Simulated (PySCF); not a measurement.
**Adding and removing an electron: TeAt**

UHF-CCSD(T); PySCF, scalar-relativistic core potentials, basis sets Te def2-SVP with ECP28, At def2-SVP with ECP60. Neutral (UHF): doublet (π ↑), Re = 2.821 Å, ωe = 174 cm⁻¹, De = 1.46 eV.

TeAt⁺ (UHF): triplet (π ↑↑), Re = 2.725 Å, ωe = 198 cm⁻¹. The energies at the minima are -528.59157 hartree for TeAt and -528.30604 for TeAt⁺.

(1) Work out the adiabatic ionisation energy, without and with harmonic zero-point energies (1 hartree = 27.2114 eV, 1 eV = 8065.5 cm⁻¹), and the change of the bond length.

Correlated steps freeze 8 core orbitals. Correlated levels converge slowly with the basis: in double zeta they bind strong bonds too weakly, by up to about 1 eV, and carry superposition errors of some tenths. These are scalar-relativistic numbers at best; spin–orbit coupling would shift them, the dissociation energy most. States were picked by a PBE0 search and need not be the measured ground states.

Answers

(1) At UHF-CCSD(T): 0.28553 hartree = 7.770 eV between the minima; the zero-point term (198.0 − 174.0)/2 cm⁻¹ = +0.001 eV makes it 7.771 eV. Re changes by -9.6 pm against the neutral. The electron leaves a π orbital, and the shorter bond of the ion fits an antibonding orbital, or a change in how ionic the bond is.
